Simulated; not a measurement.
Reactions of `C[SiH2][SiH2]S`.

Gas-phase electronic energies from the program, PBE0-D4/def2-TZVP geometries. CCSD(T)/CBS adds triple-zeta CCSD(T) − MP2 to the extrapolated MP2 energy (def2 sets, frozen cores). This one scheme is used for every species. DFT in def2-TZVPP. For Ge, Ti outer-core shells are correlated without core-valence functions, which leaves a few kJ/mol of doubt a bond. Scalar relativity is left out up to krypton. One conformer a species, not always the lowest.

| reaction | r2SCAN-D4 (kJ/mol) | HF/CBS(def2) (kJ/mol) | MP2/CBS(def2) (kJ/mol) |
| --- | --- | --- | --- |
| `C[SiH2][SiH2]S` + CH₃OH → `CO[SiH2]C` + `[SiH3]S` | -86 | -118 | -96 |
| `C[SiH2][SiH2]S` + `C=NC` → `C/N=C\[SiH2]S` + `C[SiH3]` | 19 | 17 | 14 |
| `C[SiH2][SiH2]S` + GeH₄ → `S[SiH2][SiH2][GeH3]` + CH₄ | -34 | -19 | -33 |
| `C[SiH2][SiH2]S` + `[SH][Ti]([Cl])([Cl])[Cl]` → `C[SiH2][S][Ti]([Cl])([Cl])[Cl]` + `[SiH3]S` | -75 | -77 | -98 |
| `C[SiH2][SiH2]S` + `OB(O)O` → `C[SiH2]OB(O)O` + `[SiH3]S` | -89 | -124 | -100 |
| `C[SiH2][SiH2]S` + `C=N` → `C=N[SiH2]S` + `C[SiH3]` | -37 | -60 | -48 |
| `C[SiH2][SiH2]S` + `[OH][Ge][SH]` → `C[S][Ge][OH]` + `[SiH3][SiH2]S` | 56 | 54 | 54 |
| `C[SiH2][SiH2]S` + `[OH][Al]([SH])[SH]` → `C[O][Al]([SH])[SH]` + `[SiH3][SiH2]S` | 99 | 80 | 109 |
| `C[SiH2][SiH2]S` + dimethylamine → `CN(C)[SiH2]S` + `C[SiH3]` | -55 | -69 | -69 |
| `C[SiH2][SiH2]S` + `BNC` → `BN(C)[SiH2]S` + `C[SiH3]` | -29 | -45 | -45 |

Give the CCSD(T)/CBS values in the same order. (Estimate.)

The calculation gave: -90, 18, -34, -83, -95, -39, 54, 101, -61, -37 kJ/mol.

Largest T1 diagnostic: 0.026, for `[SH][Ti]([Cl])([Cl])[Cl]`, so its coupled-cluster energy is less sure.

Wall-clock times of runs on species here (5 to 14 atoms): PBE0-D4/def2-TZVPP single point (25 runs), 0.25 to 8.6 s each on 2 to 4 threads, plus one NVIDIA H100 GPU for 2 of the runs; PBE0-D4/def2-TZVP vibrational analysis (17 runs), 1.7 s to 3.7 min each on 2 to 4 threads, plus one NVIDIA H100 GPU for one of the runs. They ran on various AMD EPYC, Arm Neoverse and Intel Xeon processors (where recorded). Some hosts and some GPUs were shared, and the program was a development build.
